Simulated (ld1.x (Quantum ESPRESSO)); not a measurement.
# Building the PAW potential for silicon (PBE, scalar-relativistic).

Si (Z = 14), PAW, made with ld1.x (Quantum ESPRESSO) 7.5 (PBE, scalar-relativistic). Core [Ne], reference 3s2 3p2. Waves: 3s (bound): rcut 1.10, rcutus 1.45 bohr; 3s channel at 4.3 Ry: rcut 1.10, rcutus 1.45 bohr; 3p (bound): rcut 1.35, rcutus 1.65 bohr; 3p channel at 0.5 Ry: rcut 1.35, rcutus 1.65 bohr; 3d channel at -0.2 Ry: rcut 1.15, rcutus 1.40 bohr. Local part: all-electron potential smoothed inside 1.60 bohr (lloc = -1). Core correction: Bessel-smoothed model core inside 0.65 bohr. Augmentation charge: PSQ, inside the norm-conserving radii.

Question: Estimate the cutoffs (Ry, on a coarse ladder) from which the occupation-weighted sum of valence levels, in a spherical-Bessel basis at the reference potential, stays within 10 and 1 mRy of its value at 400 Ry.

Answer: 15 Ry and 21 Ry.

Question: Does the potential have ghost states?

Answer: No extra level below or beside the all-electron valence levels (s, p, d, f tested).

Question: Is the overlap operator S = 1 + Σ q|β⟩⟨β| positive definite (Bessel basis up to 400 Ry)?

Answer: Yes: its lowest eigenvalue is 0.56 (s channel).

Question: Which valence shell sets the plane-wave cutoff?

Answer: 3s: its level needs 18 Ry to come within 1 mRy, against 8 Ry for 3p.

Its largest configuration-test error is -0.8 meV (3s2 3p1). Test run stopped at test 2 of 7 (negative rho).

Run time: the calculation behind this took 0.84 s (wall time) on one thread (processor not recorded).
